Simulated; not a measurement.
Question: The table gives one normalised radial function P(r) = r R(r) of Es92+ in [He] 2s2 2p3 (r in bohr). Calculated with a radial shooting solver on a logarithmic mesh with Libxc functionals: non-relativistic Kohn-Sham, LB94 model potential, spin-polarised, spherical densities, point nucleus; open shells are filled with parallel spins first (spin-orbit coupling, left out, can overturn this in heavy ions); relativity is left out, which matters for an element this heavy.

r,P
0.001452,2.4659
0.001759,2.8984
0.002131,3.3849
0.002582,3.9223
0.003129,4.5024
0.003791,5.1096
0.004593,5.7190
0.005521,6.2719
0.00669,6.7707
0.008106,7.1331
0.009822,7.2964
0.0119,7.2014
0.01442,6.8067
0.01747,6.1053
0.02117,5.1398
0.02545,4.0562
0.03083,2.8946
0.03736,1.8480
0.04527,1.0311
0.05485,0.4888
0.06646,0.1902
0.08053,0.0583
0.09758,0.0134
0.1173,0.0023
0.1421,0.0003
0.1722,0.0000
0.2086,0.0000

Which n and l does it have? It may be an empty orbital.

Answer: n = 1, l = 0: the number of nodes gives n - l - 1 = 0, the rise at small r (about r^(l+1)) gives l, and the extent must fit the shell. The curve is that of 1s up; the table hardly tells the two spins apart. 1s up: eigenvalue -128415 eV, 0 radial nodes, <r> = 0.0152 bohr, 90 % of the charge inside 0.0270 bohr.

Cost: the run behind this took 0.08 s of wall time on one thread (processor not recorded).
